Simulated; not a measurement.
`CB(Cl)Br` + H₂S → `SB(Cl)Br` + CH₄  (ligand exchange at a B–C bond)

Program: an electronic-structure code. Geometries: PBE0-D4/def2-TZVP. ΔE: electronic, gas phase. CCSD(T)/CBS is the MP2 limit (def2-TZVPP, def2-QZVPP) plus CCSD(T) − MP2 in def2-TZVPP, frozen cores. This one scheme is used for every species. DFT in def2-TZVPP. B3LYP here is the variant with VWN-RPA as its local correlation; programs differ in this. HSE06 is defined as in plane-wave codes. For Br outer-core shells are correlated without core-valence functions, which leaves a few kJ/mol of doubt a bond. Scalar relativity is left out up to krypton. One conformer a species, not always the lowest.

`CB(Cl)Br`:

```xyz
7

C     0.472    0.163    0.585
B    -0.444   -0.238   -0.601
Cl   -0.382   -1.820   -1.334
Br   -1.706    1.022   -1.308
H     1.162   -0.627    0.880
H     1.042    1.062    0.330
H    -0.144    0.437    1.448
```

H₂S:

Z-matrix (Å, degrees):
```
S
H 1 1.341
H 1 1.341 2 92.3
```

`SB(Cl)Br`:

Z-matrix (Å, degrees):
```
B
S 1 1.784
Br 1 1.912 2 122.7
Cl 1 1.743 2 117.7 3 -180.0
H 2 1.343 1 96.6 3 0.0
```

CH₄:

Cartesian coordinates in Å:
```
C 0.000 0.000 0.000
H -0.845 -0.381 -0.574
H 0.749 0.403 -0.681
H 0.438 -0.810 0.583
H -0.342 0.787 0.671
```

```tsv
level	ΔE (kJ/mol)	difference from CCSD(T)/CBS
LDA (SPW92)	-66.0	-2.9
PBE-D4	-69.7	-6.6
revPBE-D4	-71.2	-8.1
BLYP-D4	-68.7	-5.6
r2SCAN-D4	-67.9	-4.8
B97M-V	-66.4	-3.3
PBE0-D4	-66.2	-3.1
B3LYP-D4	-65.7	-2.6
r2SCANh-D4	-66.8	-3.7
r2SCAN0-D4	-65.2	-2.1
HSE06-D4	-66.4	-3.3
BHLYP-D4	-62.6	0.5
CAM-B3LYP-D4	-60.8	2.3
ωB97X-V	-61.0	2.1
B2PLYP	-64.9	-1.8
PBE-QIDH	-65.5	-2.4
BLYP	-65.1	-2.0
r2SCAN	-67.7	-4.6
PBE0	-64.9	-1.8
B3LYP	-62.7	0.4
r2SCANh	-66.6	-3.5
r2SCAN0	-65.0	-1.9
HSE06	-65.1	-2.0
BHLYP	-59.1	4.0
CAM-B3LYP	-59.2	3.9
LC-ωPBE	-60.4	2.7
RPA@PBE/def2-TZVPP	-61.2	1.9
HF/def2-SVP	-55.6	7.5
MP2/def2-SVP	-74.0	-10.9
CCSD/def2-SVP	-66.5	-3.4
CCSD(T)/def2-SVP	-69.5	-6.4
HF/def2-TZVPP	-52.8	10.3
MP2/def2-TZVPP	-68.8	-5.7
CCSD/def2-TZVPP	-58.6	4.5
CCSD(T)/def2-TZVPP	-62.2	0.9
HF/def2-QZVPP	-51.8	11.3
MP2/def2-QZVPP	-68.9	-5.8
HF/CBS(def2)	-51.7	11.4
MP2/CBS(def2)	-69.6	-6.5
CCSD/CBS(def2)	-59.5	3.6
CCSD(T)/CBS	-63.1	0
```

Largest T1 diagnostic among the species: 0.011.

Leaving LDA and LC-ωPBE aside and taking each functional with its dispersion term where it has one, the values spread over 10.4 kJ/mol, from revPBE-D4 to CAM-B3LYP-D4. From PBE to PBE0 (25 % exact exchange), in def2-TZVPP and without D4, ΔE moves by +3.3 kJ/mol.

CCSD(T)/CBS has its own doubt, a few kJ/mol and more with outer-core shells, so smaller differences from it don't rank the levels.

Wall times of runs on species here (3 to 7 atoms): BLYP-D4/def2-TZVPP single point (4 runs), 0.2 to 3.2 s each; PBE0-D4/def2-TZVPP single point (4 runs), 0.25 to 4.9 s each; r2SCAN0-D4/def2-TZVPP single point (4 runs), 0.5 to 8 s each; HSE06-D4/def2-TZVPP single point, 4.9 s; B97M-V/def2-TZVPP single point (4 runs), 0.55 to 13 s each; PBE0-D4/def2-TZVP vibrational analysis (4 runs), 1.7 s to 3.1 min each. They ran on 2 threads (processor not recorded). The program was a development build.
